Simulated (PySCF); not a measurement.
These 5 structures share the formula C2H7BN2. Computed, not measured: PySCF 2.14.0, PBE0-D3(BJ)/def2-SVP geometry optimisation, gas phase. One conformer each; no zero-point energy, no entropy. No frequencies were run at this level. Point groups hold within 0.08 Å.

**Question.** Rank from lowest to highest electronic energy at this level (kcal/mol).
A. `[CH3:1][C:2]#[N+:3][BH2-:4][NH2:5]` with N3–B4–N5–H 76° and -76°
B. `C1CNBN1`
C. `C[B@@H-]([NH3+])C#N`
D. `[CH3:1][NH2+:2][BH2-:3][C:4]#[N:5]` with C1–N2–B3–C4 -62°
E. `C=CB(N)N`

**Answer.** E (0.0), B (0.0), C (28.5), D (39.6), A (50.4).

Neighbours under 2.5 kcal/mol apart (C=CB(N)N and B1NCCN1) can change places with a better method, another conformer or zero-point energy.

```csv
SMILES,E (Eh),E rel (kcal/mol),dipole (D),point group,"A, B, C (MHz)"
C=CB(N)N,-214.43956,0.0,1.45,C1,"8353, 3738, 2635"
B1NCCN1,-214.43951,0.0,1.30,C2v,"7793, 7365, 3975"
C[B@@H-]([NH3+])C#N,-214.39413,28.5,7.20,C1,"7059, 3561, 2610"
C[NH2+][BH2-]C#N,-214.37651,39.6,7.46,C1,"9392, 3179, 2616"
CC#[N+][BH2-]N,-214.35921,50.4,7.35,–,"20011, 1961, 1854"
```

**Question.** How do the relative energies change in single points at PBE0/pcSseg-1 (no added dispersion term) on the same geometries?

**Answer.** 
```
             SMILES  PBE0-D3(BJ)/def2-SVP (kcal/mol)  PBE0/pcSseg-1 (kcal/mol)  shift
           C=CB(N)N                              0.0                       0.0    0.0
            B1NCCN1                              0.0                       3.0   +3.0
C[B@@H-]([NH3+])C#N                             28.5                      27.4   -1.1
   C[NH2+][BH2-]C#N                             39.6                      38.4   -1.2
     CC#[N+][BH2-]N                             50.4                      49.4   -1.0
```

Each column counts from its own lowest isomer. The order is unchanged; the largest shift is 3.0 kcal/mol.

Wall times with 12 atoms in the input: PBE0/pcSseg-1 NMR shielding (5 runs), 6.6 to 13 s each; PBE0-D3(BJ)/def2-SVP geometry optimisation (5 runs), 9.3 to 76 s each. They ran on one thread (processor not recorded). The times give a sense of scale, and aren't a controlled comparison.
